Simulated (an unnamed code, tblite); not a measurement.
Cost and result up the ladder for Mg(vinyl)2 (C₄H₆Mg) (11 atoms). Charge 0, multiplicity 1. Geometry: PBE0-D4/def2-SVP.

Cartesian coordinates in Å:
```
Mg -0.096 -0.029 0.007
C -0.528 1.803 0.899
C -0.342 2.024 2.212
H -0.928 2.669 0.346
H 0.051 1.259 2.897
H -0.569 2.985 2.699
C 0.345 -1.856 -0.888
C 0.487 -1.983 -2.219
H 0.478 -2.795 -0.326
H 0.384 -1.137 -2.914
H 0.717 -2.940 -2.712
```

The unnamed code on 4 threads of AMD EPYC 7R43 on a shared host; xTB runs through tblite. Times are rough, summed over both states, and most runs start from the orbitals of an earlier one. PBE0-D4/def2-TZVP serves as the yardstick here, not as an exact answer. The other state is a doublet.

The xTB rows come from tblite.

Raw xTB energies of ions are shifted by several eV.

| level | functions | wall time | vertical IE (eV) | difference from PBE0-D4/def2-TZVP (eV) |
| --- | --- | --- | --- | --- |
| GFN1-xTB | 32 | – | 13.32 | 4.73 |
| GFN2-xTB | 31 | – | 11.63 | 3.05 |
| PBE-D4/def2-TZVP | 192 | 5.9 s | 8.26 | -0.33 |
| PBE0-D4/def2-TZVP (with forces) | 192 | 11 s | 8.59 | 0.00 |
| r2SCAN-D4/def2-TZVP | 192 | 12 s | 8.33 | -0.25 |
